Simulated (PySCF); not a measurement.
C7H14Ge.
Bonds: C1–C2, C2–C3, C3–C4, C4–C5, C5–Ge6, Ge6–C7, C3–C8, C1–C8, C4–C7. Hydrogens: H9, H10 on C1; H11, H12 on C2; H13 on C3; H14 on C4; H15, H16 on C5; H17, H18 on Ge6; H19, H20 on C7; H21, H22 on C8.

All values: PBE0/pcSseg-1 (PySCF, non-relativistic), on one gas-phase PBE0-D3(BJ)/def2-SVP geometry that isn't relaxed in the solvent. The solvent is an IEF-PCM continuum (Bondi radii, 1.10 Å for H, scaled by 1.2). The model holds no explicit solvent molecules, cavitation or dispersion. Spin–orbit coupling is left out although an atom past zinc is present.

Gas phase at PBE0/pcSseg-1: HOMO -7.52 eV, LUMO 0.70 eV, dipole 0.35 D.

Problem. What does the continuum do to the energy, the frontier levels and the dipole at PBE0/pcSseg-1 in benzene and dimethylsulfoxide?

Solution. 
| solvent | ε | E(solvent) − E(gas) (kcal/mol) | polarisation term (kcal/mol) | distortion of the solute (kcal/mol) | HOMO (eV) | LUMO (eV) | dipole (D) |
| --- | --- | --- | --- | --- | --- | --- | --- |
| benzene | 2.271 | -0.38 | -0.38 | 0.00 | -7.45 | 0.75 | 0.40 |
| dimethylsulfoxide | 46.83 | -0.86 | -0.91 | 0.05 | -7.41 | 0.77 | 0.46 |

Polarisation term: ½ Σ q·V over the induced surface charges. Distortion: the rise of the solute's own energy as its density leaves the gas-phase optimum. From benzene to dimethylsulfoxide the lowering changes by a factor 2.29, Onsager's factor (ε − 1)/(2ε + 1) by 2.11 and ε itself by 20.6.

Problem. Which ESP-fitted charges (PBE0/pcSseg-1) respond most in benzene (means over atoms taken as equivalent)?

Solution. 
```json
{"atoms": "C5/C7", "environment": "sp3 carbon bound to germanium", "gas (e)": "-0.565", "solvent (e)": "-0.576", "change": "-0.011"}
{"atoms": "C4", "environment": "four-membered-ring carbon", "gas (e)": "+0.218", "solvent (e)": "+0.229", "change": "+0.011"}
{"atoms": "Ge6", "environment": "germanium bonded to 2 C and 2 H", "gas (e)": "+0.473", "solvent (e)": "+0.479", "change": "+0.006"}
{"atoms": "C2/C8", "environment": "four-membered-ring carbon", "gas (e)": "-0.265", "solvent (e)": "-0.271", "change": "-0.006"}
{"atoms": "C3", "environment": "four-membered-ring carbon", "gas (e)": "+0.190", "solvent (e)": "+0.195", "change": "+0.005"}
{"atoms": "H17", "environment": "Ge–H hydrogen", "gas (e)": "-0.108", "solvent (e)": "-0.111", "change": "-0.003"}
{"atoms": "H15/H20", "environment": "methylene hydrogen", "gas (e)": "+0.143", "solvent (e)": "+0.146", "change": "+0.003"}
{"atoms": "H18", "environment": "Ge–H hydrogen", "gas (e)": "-0.099", "solvent (e)": "-0.102", "change": "-0.003"}
{"atoms": "H16/H19", "environment": "methylene hydrogen", "gas (e)": "+0.139", "solvent (e)": "+0.141", "change": "+0.002"}
{"atoms": "C1", "environment": "four-membered-ring carbon", "gas (e)": "+0.073", "solvent (e)": "+0.075", "change": "+0.002"}
{"atoms": "H14", "environment": "methine hydrogen", "gas (e)": "+0.068", "solvent (e)": "+0.069", "change": "+0.001"}
{"atoms": "H12/H21", "environment": "methylene hydrogen", "gas (e)": "+0.067", "solvent (e)": "+0.068", "change": "+0.001"}
```

Problem. How do the nuclear quadrupole coupling constants eQVzz/h respond in benzene?

Solution. 
| nucleus | Q (barn) | gas (MHz) | solvent (MHz) | η gas | η solvent |
| --- | --- | --- | --- | --- | --- |
| 73Ge at Ge6 | -0.196 | -20.01 | -19.19 | 0.67 | 0.73 |

The values belong to the conformer `[CH2:1]1[CH2:2][CH:3]([CH:4]2[CH2:5][GeH2:6][CH2:7]2)[CH2:8]1`: C2–C3–C4–C5 69°.

Run times: 3 timed runs behind this (PBE0/pcSseg-1 NMR shielding; inputs of 22 atoms) needed 2 to 2.1 min of wall time each, on one thread of Intel Xeon at 2.5 GHz. The hosts were shared with other jobs, which can slow a run.
